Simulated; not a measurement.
Species: Se4+. Configuration: [Ar] 3d8 4s2 4d2 (not the ground configuration).

Method: scalar-relativistic Kohn-Sham, revPBE, spin-unpolarised, spherical densities, point nucleus; computed with a radial shooting solver on a logarithmic mesh with Libxc functionals.

Energy parts (eV):
total: -65847.397
kinetic: 67205.039
electron-nucleus: -156309.539
Hartree: 25565.350
exchange-correlation: -2308.247

Orbitals (lengths in bohr, moments of r in powers of bohr; r(90%) holds 90 % of the orbital's charge):
orbital,occ.,eigenvalue (eV),r(90%)
1s,2,-12598.36,0.0788
2s,2,-1700.767,0.303
2p,6,-1506.962,0.279
3s,2,-298.3573,0.836
3p,6,-237.2416,0.872
3d,8,-136.6381,0.947
4s,2,-72.9501,2.13
4p,0,-57.6106,2.38
4d,2,-35.5801,3.07
5s,0,-29.3570,4.41

The highest occupied level is 4d at -35.580 eV. The configuration is held as typed, so some empty levels lie below it. Summed over all electrons, <r^2> = 21.35 bohr^2, which gives a Langevin (diamagnetic) susceptibility term of -16.9 x 10^-6 cm^3/mol.

Cost: the calculation behind this took 0.11 s on one thread (processor not recorded).
